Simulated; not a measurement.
Problem. Species: Fm XCVI. Configuration: [He] 2s2 2p1. All-electron calculation, scalar-relativistic Kohn-Sham, SCAN, spin-polarised, spherical densities, finite nucleus; open shells are filled with parallel spins first (spin-orbit coupling, left out, can overturn this in heavy ions); meta-GGA in the generalised Kohn-Sham scheme; Fermi nuclear charge, rms radius 5.89 fm (estimated from 0.836 A^(1/3) + 0.57 fm). Program: a radial shooting solver on a logarithmic mesh with Libxc functionals. Some entries of the table are withheld. Estimate them.

| orbital | occ. | eigenvalue (hartree) | r(max) (bohr) | <r> (bohr) |
|---|---|---|---|---|
| 1s up | 1 | (1) | 0.006909 | 0.01197 |
| 1s down | 1 | (2) | 0.006908 | 0.01196 |
| 2s up | 1 | (3) | 0.04147 | (4) |
| 2s down | 1 | (5) | 0.04150 | (6) |
| 2p up | 1 | -1254.940 | 0.03602 | 0.04616 |

Solution. 
(1) 1s up eigenvalue (hartree): -5739.370
(2) 1s down eigenvalue (hartree): -5737.730
(3) 2s up eigenvalue (hartree): -1451.085
(4) 2s up <r> (bohr): 0.04888
(5) 2s down eigenvalue (hartree): -1448.088
(6) 2s down <r> (bohr): 0.04892

Run time: the calculation behind this took 0.1 s on one thread (processor not recorded).
